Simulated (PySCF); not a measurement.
Bonds: Ag1-P2 2.332 Å, Ag1-C6 2.030 Å, P2-F3 1.572 Å, P2-F4 1.572 Å, P2-F5 1.572 Å, C6-N7 1.164 Å.

Theoretical values (PySCF 2.14): geometry: PBE0-D3(BJ)/def2-SVP, NMR shieldings at PBE0/pcSseg-1 (def2-TZVP on Ag)/GIAO. scalar relativity only through the core potential, no solvent model, one computed conformer, rapidly exchanging positions averaged.

Scale: TMS for 13C; 31P vs H3PO4; CFCl3 for 19F; 15N against NH3 (reference shieldings calculated alike).

```
   atoms  nucleus  count  δ (ppm)
      N7      15N      1        ?
      P2      31P      1    116.5
F3/F4/F5      19F      3        ?
      C6      13C      1    132.2
```

Estimate the values marked ?.

Answers


- F3/F4/F5: -24.8 ppm, fluorine bonded to P
- N7: 358.3 ppm, nitrogen bonded to C

Ag is described by an effective core potential, so it has no shielding of its own here; spin–orbit effects on the atoms bonded to it, which can be large, are absent, and the values of these neighbours are rough. Shifts are as computed, not scaled to solution data. Of 1211 compounds with measured shifts, 218 miss one by over three times the rms of a fit or turn the order of signals round; such compounds aren't used in these exercises. Unscaled 19F shifts against computed CFCl3 carry errors that often reach 10 to 50 ppm. Experimental scales use liquid or dissolved standards, which lie at an offset from isolated NH3 (liquid NH3: subtract about 20 ppm) and H3PO4. Unscaled 15N shifts of sp2 nitrogen come out 20 to 40 ppm too high even then.

Time and hardware: the PBE0/pcSseg-1 Ag:def2-TZVP NMR shielding run behind this (7 atoms in its input) took 10 s of wall time on one thread (processor not recorded).
